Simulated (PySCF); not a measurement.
PySCF was given this input:
```python
from pyscf import gto, scf, dft, tdscf

mol = gto.M(
    atom='''
B     0.205446    0.400760    0.183875
C    -0.639793   -0.449080   -0.829762
C    -0.841836   -1.755472   -0.721244
H    -1.087509    0.067802   -1.672924
H    -1.428103   -2.321492   -1.429916
H    -0.417137   -2.309558    0.099331
O     0.789733   -0.217345    1.244277
H     1.289248    0.358857    1.821459
N     0.342934    1.785795   -0.023714
H     0.865629    2.399681    0.578035
H    -0.077992    2.266416   -0.797550
''',
    basis='6-31g',
    charge=0,
    spin=0,
    verbose=4,
)

mf = dft.RKS(mol)
mf.xc = 'pbe'
mf.kernel()
td = mf.TDA()
td.nstates = 5
td.kernel()
td.analyze()
```

### Question
What does this run give for the number of basis functions, HOMO-LUMO gap, excitation energies found, HOMO energy?

### Answer

```json
{
 "number_of_basis_functions": "57",
 "HOMO-LUMO gap": "5.13 eV",
 "excitation_energies_found": "5.93, 6.71, 6.87, 7.21, 7.26 eV",
 "HOMO energy": "-5.75 eV"
}
```
